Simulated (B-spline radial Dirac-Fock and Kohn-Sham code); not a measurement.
Scattering functions of Pa²⁵⁺

System: protactinium as Pa²⁵⁺, configuration [Kr] 4d10 4f14 5s2 5p4.

These are calculated numbers from an atomic code on a B-spline grid; the model is Dirac-Fock orbitals of the configuration average with a finite nucleus. f₀ is the Fourier transform of the spherical electron density, S the Waller-Hartree incoherent function, and s = sin θ/λ. The electron scattering factor follows from the Mott-Bethe formula f_e = 0.023934 Å⁻¹·(Z − f₀)/s².

```csv
s (Å⁻¹),f₀,S,f_e (Å)
0,66.000,0.000,–
0.05,65.851,0.130,240.767
0.1,65.408,0.515,61.253
0.15,64.682,1.132,27.996
0.2,63.691,1.952,16.340
0.25,62.461,2.937,10.929
0.3,61.021,4.048,7.972
0.35,59.403,5.246,6.173
0.4,57.641,6.498,4.990
0.45,55.769,7.776,4.164
0.5,53.822,9.062,3.559
0.6,49.822,11.600,2.738
0.7,45.850,14.044,2.205
0.8,42.056,16.367,1.830
0.9,38.529,18.554,1.550
1,35.308,20.602,1.333
1.1,32.402,22.515,1.159
1.2,29.798,24.309,1.017
1.4,25.413,27.604,0.801
1.6,21.982,30.601,0.645
1.8,19.350,33.377,0.529
2,17.363,35.974,0.441
2.5,14.195,41.685,0.294
3,12.097,46.098,0.210
3.5,10.230,49.338,0.158
4,8.555,51.780,0.123
5,6.216,55.318,0.081
6,5.059,57.786,0.057
```

f₀ starts at the number of electrons, 66, and has fallen to half at s ≈ 1.08 Å⁻¹. The sum of ⟨r²⟩ over the electrons is 8.109 bohr². For an ion f_e diverges as s goes to zero, because of the net charge.
